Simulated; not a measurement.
C2H6MgO (`C[O][Mg][CH3]`). Charge 0, multiplicity 1. The geometry is a stationary point of PBE0-D4/def2-TZVP. It is one conformer, not always the lowest.

```xyz
10

C     1.508   -1.556   -1.316
O     0.689   -0.713   -0.602
Mg   -0.362    0.372    0.315
C    -1.594    1.645    1.391
H     1.566   -1.270   -2.377
H     2.537   -1.554   -0.927
H     1.154   -2.597   -1.283
H    -1.950    2.475    0.774
H    -1.073    2.077    2.250
H    -2.476    1.122    1.774
```

(1) What is the dipole moment at ωB97M-V/def2-TZVPP? (Best estimate.)

(2) And with PBE, r2SCAN, B3LYP? (Estimate.)

(3) Give the Mulliken charges with ωB97M-V, B3LYP, r2SCAN in def2-TZVPP. (An estimate is asked.)

Results:

(1) The program gave: 0.36 D, with components (-0.21, 0.22, 0.19) D in this frame, pointing from negative to positive charge.

(2) The calculation gave: PBE 0.52 D, r2SCAN 0.39 D, B3LYP 0.42 D.

(3) The calculation gave: 
```tsv
atom	ωB97M-V	B3LYP	r2SCAN
C1	-0.14	-0.07	0.05
O2	-0.60	-0.62	-0.64
Mg3	0.82	0.82	0.89
C4	-0.75	-0.67	-0.65
H5	0.09	0.07	0.03
H6	0.09	0.07	0.03
H7	0.09	0.07	0.03
H8	0.13	0.11	0.09
H9	0.13	0.11	0.09
H10	0.13	0.11	0.09
```

B3LYP here is the variant with VWN-RPA as its local correlation; programs differ in this.

Wall times of runs on this molecule (10 atoms): PBE0-D4/def2-TZVPP single point, 3.2 s; B97M-V/def2-TZVPP single point, 13 s; wB97M-V/def2-TZVPP single point, 14 s; PBE0-D4/def2-TZVP relaxation, 24 s; PBE0-D4/def2-TZVP vibrational analysis, 2.4 min. They ran on 2 threads (processor not recorded). The program was a development build.
